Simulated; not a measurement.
## Which is lower?

The two ends of one reaction step of C2H13NOSi2, closed shell (PBE0-D4/def2-TZVP).

A:

```
atom    x (Å)    y (Å)    z (Å)
 Si1  -0.9441   0.9477   0.2361
  N2   1.1932   0.0244   0.2620
  C3   1.4985  -0.6202  -1.0043
  C4   2.1671   1.0374   0.6223
  H5  -2.3434   1.5238   0.1941
  H6  -0.4632   1.4311   1.5599
  H7  -0.3221   1.6084  -0.9470
  H8   1.1261  -0.6758   0.9916
  O9  -1.3196  -0.6742   0.1243
Si10  -2.7971  -1.3747  -0.0057
 H11   2.5107  -1.0427  -1.0287
 H12   0.7717  -1.4094  -1.1910
 H13   1.4163   0.1196  -1.8047
 H14   2.1181   1.8491  -0.1086
 H15   1.9247   1.4505   1.6019
 H16   3.1936   0.6516   0.6395
 H17  -3.5139  -0.9137  -1.2242
 H18  -3.6416  -1.0920   1.1850
 H19  -2.5749  -2.8409  -0.1025
```

B:

```
19
angstrom
Si -0.3316 1.8808 -0.2895
N 0.7273 0.5116 -0.0936
C 1.1394 -0.1867 -1.3013
C 1.8072 0.6292 0.8735
H -1.4822 1.4304 -1.1117
H -0.7654 2.3038 1.0642
H 0.3221 3.0369 -0.9714
H -0.2907 -0.7820 0.6844
O -0.7490 -1.5588 1.0761
Si -2.2390 -1.9214 0.5101
H 1.4866 -1.1935 -1.0488
H 0.2948 -0.2880 -1.9862
H 1.9523 0.3317 -1.8284
H 2.6647 1.1908 0.4774
H 1.4526 1.1316 1.7755
H 2.1582 -0.3666 1.1617
H -2.2352 -2.1549 -0.9648
H -3.2264 -0.8354 0.7782
H -2.6857 -3.1596 1.1945
```

Basis: def2-TZVPP; cores frozen in the correlated methods. B3LYP uses VWN-RPA correlation.

(1) Which structure is lower at CCSD(T), and by how much? (Judge from chemistry; the value comes from the calculation.)

No T1 diagnostic of these runs exceeds 0.011.

## Answers

(1) Computed: A, by 0.514 eV (electronic energy, against the other). By their contacts, A is a complex of Si₂H₆O ([SiH3][O][SiH3]) + C₂H₇N (CNC) and B is a complex of C₂H₉NSi (CN(C)[SiH3]) + SiH₄O ([OH][SiH3]).

All methods give the same order:

```csv
method,E(B) − E(A) (eV)
SPW92,0.534
PBE-D4,0.429
BLYP-D4,0.404
r2SCAN-D4,0.520
B97M-V,0.591
PBE0-D4,0.481
B3LYP-D4,0.450
r2SCAN0-D4,0.546
BHLYP-D4,0.526
CAM-B3LYP-D4,0.479
wB97X-V,0.512
wB97M-V,0.542
B2PLYP,0.466
PBE-QIDH,0.529
RPA on PBE,0.496
HF,0.489
MP2,0.502
CCSD,0.520
CCSD(T),0.514
```

Labels in which every atom is bracketed show which atoms are joined, not bond orders.

For scale, one of the runs: CCSD(T)/def2-TZVPP, 390 basis functions, launched by `dft run in.yaml --threads 4 --pin off --events-out ev --progress --plain --max-ram 41984MiB --backend cuda --devices 0, --max-vram 37GiB`. The run took 2 min on 4 CPU threads of an AMD EPYC 7R13 and a share of one NVIDIA H100 (shared host), with 1.7 GiB of host memory at its peak.
